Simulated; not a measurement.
Values are calculated unless marked as measured or tabulated.
Coulomb parameter of the 5f shell of the neptunium ion Np+ in the model configuration [Rn] 5f4 6d1 7s1, as a second difference U = [E(n + 0.5) + E(n - 0.5) - 2 E(n)] / (0.5)^2 with all orbitals relaxed. "Bare": the charge of the atom changes with n. "Screened": the 7s shell takes up the change at fixed total charge, which measures U(5f,5f) + U(7s,7s) - 2 U(5f,7s). Level of theory: scalar-relativistic Kohn-Sham, PBE, spin-unpolarised, spherical densities, finite nucleus; Fermi nuclear charge, rms radius 5.7436 fm (a radial shooting solver on a logarithmic mesh with Libxc functionals).

\begin{tabular}{lrr}
case & configuration & E - E(n) (eV) \\ \hline
start & [Rn] 5f4 6d1 7s1 & 0.000 \\
bare +0.5 & [Rn] 5f4.5 6d1 7s1 & -3.899 \\
bare -0.5 & [Rn] 5f3.5 6d1 7s1 & 6.683 \\
screened +0.5 & [Rn] 5f4.5 6d1 7s0.5 & -0.127 \\
screened -0.5 & [Rn] 5f3.5 6d1 7s1.5 & 0.951 \\
\end{tabular}

U(bare) = 11.135 eV, U(screened by 7s) = 3.296 eV, against the Slater integral F0(5f,5f) = 17.905 eV with frozen orbitals.

Time and hardware: 5 timed runs behind this needed 0.2 to 0.22 s of wall time each (median 0.21 s), on one thread (processor not recorded).
